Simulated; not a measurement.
Relaxation of Ge2H10Si2 (intended: SMILES [SiH3][GeH]([SiH3])[GeH3]; all coordinates scaled by 1.20). Method: B3LYP (VWN5)/def2-TZVP, restricted.

Input:
```yaml
crystal:
  periodic: [false, false, false]
  atoms:
    - { symbol: Si, position_ang: [-0.1776, 2.5876, 0.4312] }
    - { symbol: Ge, position_ang: [-0.2582, 0.0861, -0.7646] }
    - { symbol: Si, position_ang: [-2.0598, -1.5181, 0.6046] }
    - { symbol: Ge, position_ang: [2.3505, -1.1045, -0.6392] }
    - { symbol: H, position_ang: [-1.7824, 3.318, 0.368] }
    - { symbol: H, position_ang: [0.9762, 3.6097, -0.4273] }
    - { symbol: H, position_ang: [0.3257, 2.4112, 2.113] }
    - { symbol: H, position_ang: [-0.7878, 0.2539, -2.5395] }
    - { symbol: H, position_ang: [-3.6626, -0.7834, 0.5412] }
    - { symbol: H, position_ang: [-2.1069, -3.1155, -0.1433] }
    - { symbol: H, position_ang: [-1.5438, -1.667, 2.2852] }
    - { symbol: H, position_ang: [2.8638, -1.2647, 1.1413] }
    - { symbol: H, position_ang: [3.565, -0.0247, -1.5436] }
    - { symbol: H, position_ang: [2.2979, -2.7886, -1.4269] }
basis:
  gaussian: { orbitals: def2-TZVP }
hamiltonian:
  xc: b3lyp5
magnetization:
  spin_polarized: false
relax:
  f_tol: 0.004
  max_steps: 150
  escape_saddle: false
```

Output:

```
[...]
relax step   2: F+E_penalty+E_count = -128946.39019506 eV  Δ(F+E_penalty+E_count) = -4.000e0 eV  max|allowed force component| = 1.569e0 eV/Å  Δτ_max = 0.1949 Å  (30 SCF iters, accepted)
these checks for a lower state are left out or cut short: starts, cluster_reference, orbital_swaps, neighbouring_geometries, increment
integrals: 0.23 GiB planned
1740 factors; their error is unknown
mean field: 1.88 GiB planned
mean field evaluation 32: about -128947.9697 eV, gradient 1.8e-5 eV
mean field -128947.96973113 eV, -4738.7504835458 hartree, gradient 1.8e-5 eV, S^2 0.000000; 0 other end points of the search recorded, 0 dependent functions left out
the calculation of the forces begins
reference -128947.97011406 eV, -4738.7504976182 hartree; 51, 51 occupied and 179, 179 virtual orbitals, 1740 factors
relax step   3: F+E_penalty+E_count = -128947.96973113 eV  Δ(F+E_penalty+E_count) = -1.580e0 eV  max|allowed force component| = 7.819e-1 eV/Å  Δτ_max = 0.1946 Å  (29 SCF iters, accepted)
these checks for a lower state are left out or cut short: starts, cluster_reference, orbital_swaps, neighbouring_geometries, increment
integrals: 0.23 GiB planned
1740 factors; their error is unknown
mean field: 1.92 GiB planned
mean field -128948.57970212 eV, -4738.7728995663 hartree, gradient 7.9e-6 eV, S^2 0.000000; 0 other end points of the search recorded, 0 dependent functions left out
the calculation of the forces begins
reference -128948.58007304 eV, -4738.7729131973 hartree; 51, 51 occupied and 179, 179 virtual orbitals, 1740 factors
relax step   4: F+E_penalty+E_count = -128948.57970212 eV  Δ(F+E_penalty+E_count) = -6.100e-1 eV  max|allowed force component| = 1.872e-1 eV/Å  Δτ_max = 0.1950 Å  (29 SCF iters, accepted)
these checks for a lower state are left out or cut short: starts, cluster_reference, orbital_swaps, neighbouring_geometries, increment
integrals: 0.23 GiB planned
1740 factors; their error is unknown
mean field: 1.94 GiB planned
mean field -128948.65329765 eV, -4738.7756041523 hartree, gradient 2.6e-5 eV, S^2 0.000000; 0 other end points of the search recorded, 0 dependent functions left out
the calculation of the forces begins
reference -128948.65365940 eV, -4738.7756174461 hartree; 51, 51 occupied and 179, 179 virtual orbitals, 1740 factors
relax step   5: F+E_penalty+E_count = -128948.65329765 eV  Δ(F+E_penalty+E_count) = -7.360e-2 eV  max|allowed force component| = 3.255e-1 eV/Å  Δτ_max = 0.1774 Å  (28 SCF iters, accepted)
these checks for a lower state are left out or cut short: starts, cluster_reference, orbital_swaps, neighbouring_geometries, increment
integrals: 0.23 GiB planned
1740 factors; their error is unknown
mean field: 1.94 GiB planned
mean field -128948.67541066 eV, -4738.7764167902 hartree, gradient 7.9e-5 eV, S^2 0.000000; 0 other end points of the search recorded, 0 dependent functions left out
the calculation of the forces begins
reference -128948.67577462 eV, -4738.7764301656 hartree; 51, 51 occupied and 179, 179 virtual orbitals, 1740 factors
relax step   6: F+E_penalty+E_count = -128948.67541066 eV  Δ(F+E_penalty+E_count) = -2.211e-2 eV  max|allowed force component| = 8.334e-2 eV/Å  Δτ_max = 0.0586 Å  (25 SCF iters, accepted)
these checks for a lower state are left out or cut short: starts, cluster_reference, orbital_swaps, neighbouring_geometries, increment
integrals: 0.23 GiB planned
1740 factors; their error is unknown
mean field: 1.94 GiB planned
mean field -128948.67690526 eV, -4738.7764717160 hartree, gradient 7.3e-5 eV, S^2 0.000000; 0 other end points of the search recorded, 0 dependent functions left out
the calculation of the forces begins
reference -128948.67726935 eV, -4738.7764850958 hartree; 51, 51 occupied and 179, 179 virtual orbitals, 1740 factors
relax step   7: F+E_penalty+E_count = -128948.67690526 eV  Δ(F+E_penalty+E_count) = -1.495e-3 eV  max|allowed force component| = 9.849e-3 eV/Å  Δτ_max = 0.0117 Å  (27 SCF iters, accepted)
these checks for a lower state are left out or cut short: starts, cluster_reference, orbital_swaps, neighbouring_geometries, increment
integrals: 0.23 GiB planned
1740 factors; their error is unknown
mean field: 1.94 GiB planned
mean field -128948.67720929 eV, -4738.7764828889 hartree, gradient 7.3e-5 eV, S^2 0.000000; 0 other end points of the search recorded, 0 dependent functions left out
the calculation of the forces begins
reference -128948.67757302 eV, -4738.7764962555 hartree; 51, 51 occupied and 179, 179 virtual orbitals, 1740 factors
relax step   8: F+E_penalty+E_count = -128948.67720929 eV  Δ(F+E_penalty+E_count) = -3.040e-4 eV  max|allowed force component| = 1.042e-2 eV/Å  Δτ_max = 0.0137 Å  (25 SCF iters, accepted)
these checks for a lower state are left out or cut short: starts, cluster_reference, orbital_swaps, neighbouring_geometries, increment
integrals: 0.23 GiB planned
1740 factors; their error is unknown
mean field: 1.94 GiB planned
mean field evaluation 64: about -128948.6770 eV, gradient 1.4e-1 eV
mean field -128948.67699823 eV, -4738.7764751325 hartree, gradient 7.4e-5 eV, S^2 0.000000; 0 other end points of the search recorded, 0 dependent functions left out
the calculation of the forces begins
reference -128948.67736152 eV, -4738.7764884833 hartree; 51, 51 occupied and 179, 179 virtual orbitals, 1740 factors
relax step   9: F+E_penalty+E_count = -128948.67699823 eV  Δ(F+E_penalty+E_count) = +2.111e-4 eV  max|allowed force component| = 6.068e-2 eV/Å  Δτ_max = 0.0147 Å  (26 SCF iters, rejected (line search))
these checks for a lower state are left out or cut short: starts, cluster_reference, orbital_swaps, neighbouring_geometries, increment
integrals: 0.23 GiB planned
1740 factors; their error is unknown
mean field: 1.94 GiB planned
mean field -128948.67728682 eV, -4738.7764857378 hartree, gradient 2.6e-5 eV, S^2 0.000000; 0 other end points of the search recorded, 0 dependent functions left out
the calculation of the forces begins
reference -128948.67765031 eV, -4738.7764990959 hartree; 51, 51 occupied and 179, 179 virtual orbitals, 1740 factors
relax step  10: F+E_penalty+E_count = -128948.67728682 eV  Δ(F+E_penalty+E_count) = -7.752e-5 eV  max|allowed force component| = 7.752e-4 eV/Å  Δτ_max = 0.0073 Å  (22 SCF iters, accepted)
these checks for a lower state are left out or cut short: starts, cluster_reference, orbital_swaps, neighbouring_geometries, increment
integrals: 0.23 GiB planned
1740 factors; their error is unknown
mean field: 1.94 GiB planned
mean field -128948.67729652 eV, -4738.7764860943 hartree, gradient 1.1e-5 eV, S^2 0.000000; 0 other end points of the search recorded, 0 dependent functions left out
the calculation of the forces begins
reference -128948.67765988 eV, -4738.7764994478 hartree; 51, 51 occupied and 179, 179 virtual orbitals, 1740 factors
relax step  11: F+E_penalty+E_count = -128948.67729652 eV  Δ(F+E_penalty+E_count) = -9.701e-6 eV  max|allowed force component| = 1.357e-3 eV/Å  Δτ_max = 0.0045 Å  (23 SCF iters, accepted)
integrals: 0.23 GiB planned
1740 factors; their error is unknown
mean field: 1.94 GiB planned
mean field -128948.67729652 eV, -4738.7764860943 hartree, gradient 1.1e-5 eV, S^2 0.000000; 1 other end points of the search recorded, 0 dependent functions left out
the calculation of the forces begins
reference -128948.67765988 eV, -4738.7764994478 hartree; 51, 51 occupied and 179, 179 virtual orbitals, 1740 factors
Total energy: -128948.67765988 eV, -4738.7764994478 hartree
Atom 0 at    -0.144030     2.271357     0.365800 Å, force    -0.000582    -0.000234     0.000639 eV/Å
Atom 1 at    -0.203901     0.068778    -0.584831 Å, force     0.000615    -0.000281     0.000064 eV/Å
Atom 2 at    -1.800737    -1.342460     0.518420 Å, force    -0.000179     0.000636     0.000607 eV/Å
Atom 3 at     2.026564    -0.952761    -0.561365 Å, force     0.000142    -0.000125    -0.001357 eV/Å
Atom 4 at    -1.484752     2.902938     0.297654 Å, force     0.000091     0.000164    -0.000064 eV/Å
Atom 5 at     0.823637     3.123776    -0.367187 Å, force     0.000114    -0.000335    -0.000185 eV/Å
Atom 6 at     0.272386     2.193873     1.787463 Å, force    -0.000023     0.000148    -0.000072 eV/Å
Atom 7 at    -0.627184     0.200172    -2.068381 Å, force    -0.000184     0.000082    -0.000131 eV/Å
Atom 8 at    -3.156454    -0.743585     0.451672 Å, force    -0.000066    -0.000179    -0.000051 eV/Å
Atom 9 at    -1.836987    -2.679881    -0.122094 Å, force     0.000323     0.000120    -0.000205 eV/Å
Atom 10 at    -1.424690    -1.508039     1.943798 Å, force    -0.000132    -0.000086    -0.000062 eV/Å
Atom 11 at     2.525203    -1.120195     0.887091 Å, force    -0.000309     0.000150     0.000186 eV/Å
Atom 12 at     3.036098    -0.071338    -1.321925 Å, force     0.000012    -0.000211     0.000323 eV/Å
Atom 13 at     1.994846    -2.342635    -1.226017 Å, force     0.000179     0.000151     0.000308 eV/Å
Dipole moment:    -0.029035     0.013405     0.002216 e Å
```

Vibrations at the relaxed geometry, end of the output:

```
Atom 6 at     0.272386     2.193873     1.787463 Å, force    -0.000022     0.000147    -0.000072 eV/Å
Atom 7 at    -0.627184     0.200172    -2.068381 Å, force    -0.000187     0.000083    -0.000131 eV/Å
Atom 8 at    -3.156454    -0.743585     0.451672 Å, force    -0.000067    -0.000180    -0.000051 eV/Å
Atom 9 at    -1.836987    -2.679880    -0.122094 Å, force     0.000323     0.000119    -0.000206 eV/Å
Atom 10 at    -1.424690    -1.508039     1.943798 Å, force    -0.000131    -0.000086    -0.000061 eV/Å
Atom 11 at     2.525203    -1.120195     0.887091 Å, force    -0.000308     0.000150     0.000187 eV/Å
Atom 12 at     3.036098    -0.071338    -1.321925 Å, force     0.000013    -0.000210     0.000323 eV/Å
Atom 13 at     1.994846    -2.342635    -1.226017 Å, force     0.000179     0.000150     0.000308 eV/Å
Dipole moment:    -0.029035     0.013405     0.002216 e Å
Vibrations: 62.31 71.37 75.55 77.28 83.39 87.10 240.28 327.51 353.79 414.99 432.77 448.22 522.25 531.73 549.41 655.12 672.13 797.35 872.59 883.28 883.46 905.18 949.04 949.75 952.30 953.00 2073.81 2112.87 2123.44 2124.69 2209.98 2213.60 2222.13 2223.87 2224.29 2225.73 cm⁻¹, zero-point energy 2.201066 eV
```

Outcome: the intended bonds are there; minimum. Bonds are judged by distance (1.2 times the sum of covalent radii, 1.32 for bridging hydrogen, 1.5 where pieces are held stiffly; atoms across a flat four-ring of two O, N, S or halogen bridges, and doubly bridged s-block atoms, are not joined).
